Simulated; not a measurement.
Fractional charge and spin in the 6s shell of americium: the spin-up occupation runs from 0 to 1 and the spin-down occupation from 0 to 1; the fullest corner is Am3+, [Xe] 4f14 5d10 5f(up 3, down 3) 6p6 6s(up 1, down 1). Calculated with a radial shooting solver on a logarithmic mesh with Libxc functionals: scalar-relativistic Kohn-Sham, LDA (Slater exchange, Perdew-Wang correlation), spin-polarised, spherical densities, point nucleus. Energy (eV) above the fullest corner. The planes named below are the two flat planes that join the four corners, with an edge along up + down = one added electron.

down \ up        0      0.5       1
0          184.671  132.968  84.889
0.5        132.968   85.069  40.715
1           84.889   40.715   0.000

Corners above the fullest one (they belong to Am4+ and the next ion): (up 1, down 0) 84.889 eV, (up 0, down 1) 84.889 eV, (up 0, down 0) 184.67 eV. With half an added electron in each spin the energy lies 0.180 eV from the planes, and with half an added electron in spin up alone -1.812 eV. The planes are only a guide here: the flat-plane condition holds for ground states with one frontier orbital, while this shell lies below other occupied shells, so the corners above the fullest one are inner-hole states and not the ground states of those ions.

Time and hardware: 6 timed runs behind this took 0.44 to 0.48 s of wall time each (median 0.46 s), on one thread (processor not recorded).
